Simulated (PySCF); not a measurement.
Choosing a molecule for a target property.

All species are isolated and taken at one optimised geometry, non-relativistic unless stated; the electronic structure was computed with PySCF and density fitting.

The conformers computed, where there is a choice (atom-mapped SMILES and torsion angles):
- `[CH3:1][C:2](=[O:3])[c:4]1[n:5][n:6]([CH3:7])[n:8][c:9]1[F:10]`: C1–C2–C4–N5 6°
- `[CH3:1][C@H:2]([NH:3][SiH3:4])/[C:5]([C:6]#[N:7])=[CH:8]/[F:9]`: C1–C2–N3–Si4 152°, C1–C2–C5–C6 -65°
- `[CH2:1]=[CH:2][CH2:3][O:4][C:5]1=[C:6]([SiH2:7][Cl:8])[CH2:9]1`: C1–C2–C3–O4 -139°, C2–C3–O4–C5 70°, C3–O4–C5–C6 3°, C5–C6–Si7–Cl8 118°
- `[CH3:1][CH2:2][CH:3]1[CH:4]=[CH:5]1`: C1–C2–C3–C4 86°

The conformers of `CC[PH+]1CCSCC1` and `C[SiH2]C1=CCC[C@H]1F` aren't listed.

(1) Wanted: smallest rotational constant between 0.6 GHz and 0.72 GHz (GFN2-xTB) and dipole moment above 2.5 D (PBE0/pcSseg-1), at GFN2-xTB geometries. Which candidate meets both?
A. `FC1=CC=CC=C(Cl)C1`
B. `CC(=O)c1nn(C)nc1F`
C. `C=CCOC1=C([SiH2]Cl)C1`
D. `C=C=C(C)C`
E. `CC#CC#Cc1cc(=O)c1=O`
F. `CCC1C=C1`
G. `C[C@H](N[SiH3])/C(C#N)=C/F`

(2) Wanted: HOMO energy above -6.8 eV (PBE0/pcSseg-1) and HOMO–LUMO gap below 6.2 eV (PBE0/pcSseg-1), at GFN2-xTB geometries. Which candidate meets both?
A. `C=CCOC1=C([SiH2]Cl)C1`
B. `CC(=O)c1nn(C)nc1F`
C. `FC1=CC=CC=C(Cl)C1`
D. `C=C=C(C)C`
E. `S1CC[PH+](CC1)CC`
F. `C[SiH2]C1=CCC[C@H]1F`
G. `CC#CC#Cc1cc(=O)c1=O`

Answers

(1) G. Computed values:
| species | smallest rotational constant | dipole moment |
| --- | --- | --- |
| CC#CC#Cc1cc(=O)c1=O | 0.336 GHz | 7.35 D |
| C=CCOC1=C([SiH2]Cl)C1 | 0.516 GHz | 3.00 D |
| C[C@H](N[SiH3])/C(C#N)=C/F | 0.691 GHz | 4.67 D |
| CC(=O)c1nn(C)nc1F | 0.745 GHz | 5.12 D |
| FC1=CC=CC=C(Cl)C1 | 0.807 GHz | 1.98 D |
| C=C=C(C)C | 2.676 GHz | 0.63 D |
| CCC1C=C1 | 2.953 GHz | 0.38 D |

(2) C. Computed values:
| species | HOMO energy | HOMO–LUMO gap |
| --- | --- | --- |
| S1CC[PH+](CC1)CC | -10.54 eV | 6.69 eV |
| CC(=O)c1nn(C)nc1F | -7.58 eV | 6.04 eV |
| C[SiH2]C1=CCC[C@H]1F | -7.47 eV | 7.23 eV |
| CC#CC#Cc1cc(=O)c1=O | -7.04 eV | 3.93 eV |
| C=C=C(C)C | -6.91 eV | 7.58 eV |
| C=CCOC1=C([SiH2]Cl)C1 | -6.76 eV | 6.31 eV |
| FC1=CC=CC=C(Cl)C1 | -6.61 eV | 5.36 eV |

Timing: 9 timed runs behind this (PBE0/pcSseg-1 NMR shielding; inputs of 13 to 22 atoms) needed 9.5 s to 1.8 min of wall time each (median 37 s), on one thread of various AMD EPYC, Arm Neoverse and Intel Xeon processors (where recorded). Some hosts were shared, so the times are rough.
